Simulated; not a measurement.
Reactions of CH₆BFSi (`BC(F)[SiH3]`).

Isolated molecules relaxed with PBE0-D4/def2-TZVP; ΔE leaves out vibrations. CCSD(T)/CBS adds triple-zeta CCSD(T) − MP2 to the extrapolated MP2 energy (def2 sets, frozen cores). This one scheme is used for every species, atoms too. Functionals use def2-TZVPP. No spin–orbit coupling; open shells (•) take unrestricted orbitals. Spin–orbit coupling would lower the free atoms: a little for B, C, F, Si. def2 core potentials past Kr. Bonds to Sn are less sure, by a few kJ/mol each and by 10 to 20 or more in all where they break to atoms, as the def2 sets lack core-valence functions. Each species was taken in one conformer, which may not be the lowest.

| reaction | CCSD(T)/CBS(def2) (kJ/mol) |
| --- | --- |
| `BC(F)[SiH3]` + `[CH2]1[NH][AlH]1` → `[BH2][Al]1[CH2][NH]1` + `FC[SiH3]` | ? |
| `BC(F)[SiH3]` + CH₃SH → `CSC(F)[SiH3]` + BH₃ | ? |
| `BC(F)[SiH3]` → `CB(F)[SiH3]` | -233 |
| `BC(F)[SiH3]` + `B1N[SiH2]1` → `BN1B[SiH2]1` + `FC[SiH3]` | -71 |
| `BC(F)[SiH3]` + `C#CO` → `BC(F)OC#C` + SiH₄ | 64 |
| `BC(F)[SiH3]` + `N[SiH2]F` → `BN[SiH2]F` + `FC[SiH3]` | -114 |
| `BC(F)[SiH3]` + `C[Si](N)(O)[SiH3]` → `N[Si](O)([SiH3])[SiH3]` + `BC(C)F` | 42 |
| `BC(F)[SiH3]` → B• + C• + F• + 6 H• + Si• | 3347 |
| `BC(F)[SiH3]` + `[CH3][SnH]([SiH3])[Cl]` → `[BH2][SnH]([CH3])[SiH3]` + `FC([SiH3])Cl` | ? |
| `BC(F)[SiH3]` + H–F → `BC(F)F` + SiH₄ | 72 |

Question: Fill in the missing values. (Best estimate.)

Answer: the program gave: `BC(F)[SiH3]` + `[CH2]1[NH][AlH]1` → `[BH2][Al]1[CH2][NH]1` + `FC[SiH3]`: +38.2 kJ/mol; `BC(F)[SiH3]` + CH₃SH → `CSC(F)[SiH3]` + BH₃: +48.0 kJ/mol; `BC(F)[SiH3]` + `[CH3][SnH]([SiH3])[Cl]` → `[BH2][SnH]([CH3])[SiH3]` + `FC([SiH3])Cl`: +185.0 kJ/mol.

Largest T1 diagnostic: 0.016, for `[BH2][Al]1[CH2][NH]1`.

Wall-clock times of runs on species here (2 to 14 atoms): PBE0-D4/def2-TZVPP single point (23 runs), 0.15 to 4.3 s each on 2 to 4 threads, plus one NVIDIA H100 GPU for 2 of the runs; PBE0-D4/def2-TZVP vibrational analysis (18 runs), 1.2 s to 3 min each on 2 to 4 threads. They ran on various AMD EPYC, Arm Neoverse and Intel Xeon processors (where recorded). Some hosts and some GPUs were shared with other jobs. The program was a development build.
